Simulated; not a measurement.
Results of a calculation; reference values are marked as such.
Species: Bh+. Configuration: [Rn] 5f14 6d3 7s2 6f1 (not the ground configuration). Level of theory: scalar-relativistic Kohn-Sham, PBE, spin-polarised, spherical densities, point nucleus; open shells are filled with parallel spins first (spin-orbit coupling, left out, can overturn this in heavy ions) (a radial shooting solver on a logarithmic mesh with Libxc functionals).

Unscreened Slater integrals over Kohn-Sham orbitals (cm^-1). They are taken over the spin-up orbitals.

integral    value
F0(6f,6f)   25918
F2(6f,6f)   13536
F4(6f,6f)  8828.4
F6(6f,6f)  6466.8
F0(6f,6d)   33666
F2(6f,6d)  5418.3
F4(6f,6d)  2078.5
G1(6f,6d)  2548.2
G3(6f,6d)  1527.7
G5(6f,6d)  1068.2
F0(6f,7s)   33378
G3(6f,7s)  3053.3
F0(6f,5f)   33980
F2(6f,5f)  1350.5
F4(6f,5f)  277.02
F6(6f,5f)  139.58
G0(6f,5f)  144.36
G2(6f,5f)  157.58
G4(6f,5f)  122.62
G6(6f,5f)  96.258
F0(6d,6d)  102630
F2(6d,6d)   54822
F4(6d,6d)   36654
F0(6d,7s)   86749
G2(6d,7s)   32236
F0(6d,5f)  128190
F2(6d,5f)   38046
F4(6d,5f)   19018
G1(6d,5f)   14885
G3(6d,5f)   12642
G5(6d,5f)  9977.6
F0(7s,7s)   78279
F0(7s,5f)   99216
G3(7s,5f)  4954.4
F0(5f,5f)  239180
F2(5f,5f)  120800
F4(5f,5f)   79941
F6(5f,5f)   59151

Derived for the open shells (J is the average intra-shell exchange parameter used in DFT+U). 6d: Racah B = F2/49 - 5 F4/441 = 703.2 cm^-1, C = 35 F4/441 = 2909 cm^-1, C/B = 4.14, F4/F2 = 0.669, J = (F2 + F4)/14 = 6534 cm^-1. 6f: F4/F2 = 0.652, F6/F2 = 0.478, J = (286 F2 + 195 F4 + 250 F6)/6435 = 1120 cm^-1.

The run behind this needed 0.45 s on one thread (processor not recorded).
